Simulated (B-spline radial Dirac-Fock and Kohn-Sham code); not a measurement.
Compton profile of Np⁸¹⁺

System: Np⁸¹⁺, 1s2 2s2 2p6 3s2.

Input of the calculation (task.json; shells as n, l, electrons):

```json
{"items": [{
  "Z": 93,
  "q": 81,
  "cfg": [[1, 0, 2], [2, 0, 2], [2, 1, 6], [3, 0, 2]],
  "A": 237,
  "rrms": 5.7436,
  "do": ["scatter"],
  "s": [0.0, 0.06, 0.07, 0.09, 0.11, 0.13, 0.15, 0.19, 0.22, 0.27, 0.32, 0.39, 0.47, 0.56, 0.68, 0.81, 0.98, 1.18, 1.42, 1.7, 2.05, 2.46, 2.96],
  "pz": [0, 0.1, 0.2, 0.3, 0.4, 0.5, 0.6, 0.8, 1.0, 1.2, 1.4, 1.6, 1.8, 2.0, 2.5, 3.0, 4.0, 5.0, 7.0, 10.0, 15.0, 20.0, 30.0, 40.0, 60.0, 100.0],
  "hv_scatter": [2000, 5000, 8047.8, 17479.3, 30000, 100000, 200000, 1000000]
}]}
```

Command: `python xray_run.py task.json out`

Method: the impulse approximation on Dirac-Fock densities. Computed with a radial atomic solver. pz is in atomic units of momentum; subshell profiles are per electron, for a selection of subshells; open shells are spread over both j values by their weights.

```csv
pz,J total,J 1s1/2,J 2s1/2,J 2p3/2,J 3s1/2
0,0.2521,0.00729,0.0257,0.0147,0.0512
0.6,0.2515,0.00729,0.0257,0.0147,0.0510
0.8,0.2511,0.00729,0.0257,0.0147,0.0508
1,0.2506,0.00729,0.0256,0.0147,0.0505
1.2,0.2499,0.00729,0.0256,0.0147,0.0502
1.4,0.2491,0.00729,0.0256,0.0147,0.0499
1.6,0.2483,0.00729,0.0255,0.0147,0.0495
1.8,0.2473,0.00729,0.0255,0.0147,0.0490
2,0.2462,0.00729,0.0254,0.0147,0.0486
2.5,0.2430,0.00728,0.0253,0.0147,0.0471
3,0.2392,0.00728,0.0251,0.0147,0.0454
4,0.2302,0.00726,0.0246,0.0147,0.0414
5,0.2196,0.00725,0.0240,0.0147,0.0368
7,0.1966,0.00720,0.0225,0.0146,0.0270
10,0.1646,0.00711,0.0196,0.0144,0.0146
15,0.1306,0.00688,0.0140,0.0135,0.00557
20,0.1099,0.00658,0.00899,0.0119,0.00472
30,0.07003,0.00583,0.00287,0.00771,0.00294
40,0.04056,0.00497,0.000959,0.00421,0.000837
60,0.01605,0.00334,0.000634,0.00106,0.000160
100,0.004444,0.00135,0.000351,8.45e-05,0.000103
```

J(0) = 0.2521. The 3s1/2 subshell gives the largest part, 41 %.

Mean momentum ⟨p⟩ by subshell (a.u.): 1s1/2 114, 2s1/2 41.1, 2p1/2 53.0, 2p3/2 42.6, 3s1/2 22.4.
